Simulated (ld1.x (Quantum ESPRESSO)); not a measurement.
**Reading a pseudo-wave (curium)**

Columns: radius, all-electron u(r) and pseudo u(r) of the 6p shell (level -32.38 eV) of curium in the configuration [Xe] 4f14 5d10 5f7 6s2 6p6 6d1 7s1 7p0; PBE, scalar-relativistic, TM scheme, ld1.x (Quantum ESPRESSO) 7.5.

```
r (bohr)  all-electron  pseudo
   0.123       -0.1946  0.0133
   0.245        0.3273  0.0521
   0.368       -0.0147  0.1149
   0.490       -0.4195  0.1972
   0.613       -0.4553  0.2957
   0.735       -0.2185  0.4030
   0.858        0.1129  0.5144
   0.980        0.4180  0.6206
   1.103        0.6534  0.7162
   1.225        0.8065  0.7925
   1.348        0.8896  0.8453
   1.470        0.9163  0.8706
   1.593        0.9025  0.8682
   1.715        0.8618  0.8411
   1.838        0.8038  0.7938
   1.960        0.7372  0.7335
   2.083        0.6666  0.6657
   2.205        0.5970  0.5969
   2.328        0.5297  0.5297
   2.450        0.4672  0.4672
   2.573        0.4093  0.4093
   2.695        0.3573  0.3573
   2.818        0.3103  0.3103
   2.940        0.2690  0.2690
   3.063        0.2322  0.2322
   3.185        0.2001  0.2001
```

Problem. How many radial nodes do the two functions have?

Solution. The all-electron 6p function has n − l − 1 = 4 (the table is too coarse to show those close to the nucleus); the pseudo-wave has 0, since the states of the same l below it are removed with the core.

Problem. At about which radius was the pseudo-wave matched?

Solution. 2.45 bohr. The columns agree to 0.0005 from 2.21 bohr on; several derivatives are matched, so the curves merge somewhat inside the radius.

Problem. Is the pseudo-wave norm-conserving?

Solution. Yes: the TM scheme keeps the norm inside the radius equal to the all-electron one, which fixes the energy derivative of the logarithmic derivative at the level.

Run time: the calculation behind this took 2.6 s of wall time on one thread (processor not recorded).
